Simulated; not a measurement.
The cluster ScC4, relaxed as a quartet with UKS PBE0-D4/def2-SVP, starting from the PBE0-D4/def2-SVP geometry of the neutral doublet. Force threshold 0.02 eV/Å.

The relaxation made no stability test and no search for a lower SCF solution. At PBE0-D4/def2-SVP a doublet of charge 0 lies 2.15 eV below the quartet, each at its own geometry. The structure comes from a short search, and lower isomers may exist.

Start:

Cartesian coordinates in Å:
```
Sc -0.925 0.905 -0.531
C 0.833 1.308 0.673
C 0.841 0.047 0.563
C 0.136 -1.003 -0.001
C -0.886 -1.256 -0.703
```

Problem. Estimate the energy that the relaxation releases and the steps that it takes.

Solution. 24.7 kJ/mol, in 19 steps; 22 s on 4 threads of Intel Xeon 6975P-C on a shared host. The force fell under the threshold at step 6, but the optimiser went on and released 0.004 eV more. No frequencies were taken in this run, so the end may be a saddle point.

Problem. Does the start keep its bonding and symmetry?

Solution. By distances, no bond broke or formed. The bond that changes most is Sc1–C2, from 2.17 to 2.25 Å (atoms count from 1). Point group C2v at the start, Cs at the end, both within 0.05 Å.

Problem. Predict the relaxed structure.

Solution. 
Cartesian coordinates in Å:
```
Sc -0.9612 0.9132 -0.5005
C 0.9241 1.3435 0.6585
C 0.7894 0.0383 0.5783
C 0.1117 -0.9722 0.0361
C -0.8640 -1.3228 -0.7723
```
Bond lengths: 4 × C–Sc 2.23 to 2.25 Å; 3 × C–C 1.31 to 1.33 Å.
